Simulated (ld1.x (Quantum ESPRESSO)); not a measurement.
**F: ultrasoft pseudisation with PBE, non-relativistic reference atom.**

ld1.x (Quantum ESPRESSO) 7.5 was run on this input:

```
&input
   title='F', zed=9., rel=0, dft='PBE', iswitch=3,
   config='[He] 2s2 2p4.5',
   nld=2, rlderiv=1.05, eminld=-5.0, emaxld=5.0, deld=0.02
 /
 &inputp
   pseudotype=3, tm=.true., lloc=-1, rcloc=0.70,
   nlcc=.true., new_core_ps=.true.,
   which_augfun='PSQ', rmatch_augfun_nc=.true.,
   file_pseudopw='F.UPF', file_wfcaegen='ae.wfc', file_wfcncgen='nc.wfc', file_beta='beta', file_chi='chi', file_wfcusgen='us.wfc'
 /
4
2S  1  0   2.00   0.00  0.75  0.85  0.0
2S  1  0   0.00   0.60  0.75  0.85  0.0
2P  2  1   4.50   0.00  0.75  0.95  0.0
2P  2  1   0.00  -1.05  0.75  0.95  0.0
 &test
   configts(1)='2s2 2p4.5'
 /
```

Command:

```bash
ld1.x < F.in > F.out
```

The program printed (shortened: banner, matrices, multipoles, cross overlaps and the repeated all-electron block are left out):

```
[... start of the log left out ...]
     Exc  =     -19.932223 Ry,      -9.966111 Ha,    -271.191709 eV

     normalization and overlap integrals

     s(1S/1S) =  1.000000  <r> =   0.1765  <r2> =    0.0421  r(max) =   0.1139
     s(2S/2S) =  1.000000  <r> =   0.9844  <r2> =    1.1745  r(max) =   0.7617
     s(2P/2P) =  1.000000  <r> =   1.0381  <r2> =    1.4107  r(max) =   0.6979

     ------------------------ End of All-electron run ------------------------

     --------------------- Generating US pseudopotential ---------------------

      Generating local potential from pseudized AE potential:
      Matching radius rcloc =   0.7000

      Local pseudo, rcloc= 0.707 Estimated cut-off energy=    47.87 Ry

      Computing core charge for nlcc:

       r > 0.29 : true rho core
      Core charge pseudized with two Bessel functions
      Integrated core pseudo-charge :   1.43
      Wfc-us  2S rcutus= 0.842  Estimated cut-off energy=    64.13 Ry
      Wfc-us  2S rcutus= 0.842  Estimated cut-off energy=    71.82 Ry
      Wfc-us  2P rcutus= 0.954  Estimated cut-off energy=    84.46 Ry
      Wfc-us  2P rcutus= 0.954  Estimated cut-off energy=    85.62 Ry

     Q pseudized with Bessel functions
     Expected ecutrho=     528.8579 due to l1=  1   l2=  1

 %%%%%%%%%%%%%%%%%%%%%%%%%%%%%%%%%%%%%%%%%%%%%%%%%%%%%%%%%%%%%%%%%%%%%%%%%%%%%%
     Error in routine chargeps (1):
     negative rho
 %%%%%%%%%%%%%%%%%%%%%%%%%%%%%%%%%%%%%%%%%%%%%%%%%%%%%%%%%%%%%%%%%%%%%%%%%%%%%%

     stopping ...
```

The run stopped because the spherical valence density built from the smooth waves and the augmentation charge turned negative at some radius.

The run took about 0.08 s on one core of a shared server CPU.
